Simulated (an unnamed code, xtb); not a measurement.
**Relative energy of two isomers of C4H6O2S2**

We compare I, `C=C(OC=O)SSC`, a singlet, with II, `CSCC(=S)OC=O`, a singlet. Both are isolated molecules in the gas phase, relaxed with PBE-D3(BJ)/def2-SVP, each in the lowest conformer that the search found.

Quicker runs give these differences E(II) − E(I): GFN2-xTB +6.78 kcal/mol; HF/STO-3G +2.48 kcal/mol (at GFN2-xTB geometries); r2SCAN-D4/def2-SVP −3.49 kcal/mol (at GFN2-xTB geometries).

**Question.** Estimate which is lower in electronic energy at CCSD(T)/def2-SVP + ΔMP2/def2-TZVPP, and by roughly how much.

**Answer.** Too close to call at this level: CCSD(T)/def2-SVP + ΔMP2/def2-TZVPP gives E(II) − E(I) = −0.40 kcal/mol.

How the difference moves with the method:

| level | geometry | E(II) − E(I) (kcal/mol) | departure from the last row (kcal/mol) | job, with rough time for the two |
| --- | --- | --- | --- | --- |
| GFN2-xTB | GFN2-xTB | +6.78 | +7.18 | optimisation |
| HF/STO-3G | GFN2-xTB | +2.48 | +2.87 | single point, 0.54 s |
| r2SCAN-D4/def2-SVP | GFN2-xTB | −3.49 | −3.09 | single point, 5.2 s |
| PBE-D3(BJ)/def2-SVP | PBE-D3(BJ)/def2-SVP | −3.19 | −2.79 | optimisation, 57 s |
| HF/def2-SVP | PBE-D3(BJ)/def2-SVP | −3.02 | −2.62 | part of the CCSD(T) run |
| MP2/def2-SVP | PBE-D3(BJ)/def2-SVP | −7.65 | −7.26 | part of the CCSD(T) run |
| CCSD(T)/def2-SVP | PBE-D3(BJ)/def2-SVP | −5.71 | −5.31 | single point |
| CCSD(T)/def2-SVP + ΔMP2/def2-TZVPP | PBE-D3(BJ)/def2-SVP | −0.40 |  | single point, 2.2 min |

As drawn, II has 1 C–C, 1 C=S in place of 1 C=C, 1 S–S.

The largest departure from CCSD(T)/def2-SVP + ΔMP2/def2-TZVPP is that of MP2/def2-SVP, 7.26 kcal/mol. The last row adds to CCSD(T) the change of the MP2 difference between the two basis sets, here +5.31 kcal/mol, a large step that makes the value less sure.

With thermal terms from frequencies at re-optimised GFN2-xTB minima (ideal gas, soft modes damped towards free rotors, one conformer each, 298.15 K, 1 atm): the zero-point term adds +0.52 kcal/mol; ΔH is −0.09 and ΔG +0.05 kcal/mol.

The correlated steps freeze 16 core orbitals. Codes used: unnamed code, xtb 6.7.1; the last row on 4 threads of Arm Neoverse V1 on a shared host.

Wall-clock times with 14 atoms in the input: unnamed code (10 runs), 0.26 to 50 s each. They ran on 4 threads of Arm Neoverse V1. Each time covers all that its run computed. The machines were shared with other jobs. The unnamed code was a development build.
